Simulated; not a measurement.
Values are calculated unless marked as measured or tabulated.
The hafnium ion Hf3+, 69 electrons, occupied as [Xe] 4f14 5d1. Code: a radial shooting solver on a logarithmic mesh with Libxc functionals. Model: Dirac Kohn-Sham, PBE, spin-unpolarised, spherical densities, point nucleus; open shells fill j = l - 1/2 first.

Spin-orbit splittings of the eigenvalues, e(l+1/2) - e(l-1/2), with zeta = 2 splitting/(2l+1) and mean radii in bohr:

2p: occ. 6; splitting (eV) 1192; zeta (eV) 794.6; <r> j=l-1/2 0.06612; <r> j=l+1/2 0.07385
3p: occ. 6; splitting (eV) 255.5; zeta (eV) 170.3; <r> j=l-1/2 0.1981; <r> j=l+1/2 0.2124
3d: occ. 10; splitting (eV) 55.71; zeta (eV) 22.28; <r> j=l-1/2 0.1863; <r> j=l+1/2 0.1908
4p: occ. 6; splitting (eV) 58.44; zeta (eV) 38.96; <r> j=l-1/2 0.4746; <r> j=l+1/2 0.5075
4d: occ. 10; splitting (eV) 10.70; zeta (eV) 4.280; <r> j=l-1/2 0.5286; <r> j=l+1/2 0.5401
4f: occ. 14; splitting (eV) 1.748; zeta (eV) 0.4995; <r> j=l-1/2 0.6673; <r> j=l+1/2 0.6794
5p: occ. 6; splitting (eV) 7.948; zeta (eV) 5.299; <r> j=l-1/2 1.254; <r> j=l+1/2 1.354
5d: occ. 1; splitting (eV) 0.6934; zeta (eV) 0.2774; <r> j=l-1/2 1.915; <r> j=l+1/2 1.962

The run behind this took 0.2 s on one thread (processor not recorded).
